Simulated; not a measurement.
Mulliken charges of `CN[SiH2]F` from B3LYP/def2-TZVPP (PBE0-D4/def2-TZVP geometry).

```
atom   x (Å)   y (Å)   z (Å)  charge (e)
  C1  -0.204   1.252  -0.611      -0.171
  N2  -0.508  -0.137  -0.337      -0.310
 Si3   0.317  -1.126   0.762       0.601
  F4   1.749  -1.648   0.253      -0.336
  H5   0.355   1.674   0.227       0.088
  H6  -1.118   1.842  -0.722       0.097
  H7   0.404   1.386  -1.513       0.104
  H8  -1.096  -0.571  -1.030       0.124
  H9  -0.504  -2.336   0.992      -0.096
 H10   0.606  -0.336   1.981      -0.101
```

Q: By hand: the dipole of these point charges (1 e Å = 4.8032 D).

A: Σ q r = (-0.389, 0.363, -0.049) e Å, of length 0.534 e Å = 2.56 D.

Q: How does the dipole of the full density compare? (Estimate.)

A: the program gave: (-0.332, 0.245, -0.163) e Å, 2.13 D; the point charges give 1.20 times that, at 18° from its direction.

Point charges leave out the atoms' own dipoles, such as those of lone pairs, and Mulliken's split depends on the basis, so the two needn't agree.

B3LYP here is the variant with VWN-RPA as its local correlation; programs differ in this.

Wall times of runs on this molecule (10 atoms): PBE0-D4/def2-TZVPP single point, 2.4 s; PBE0-D4/def2-TZVP relaxation, 40 s. They ran on 2 threads of AMD EPYC 7R13. The hosts were shared, and the program was a development build.
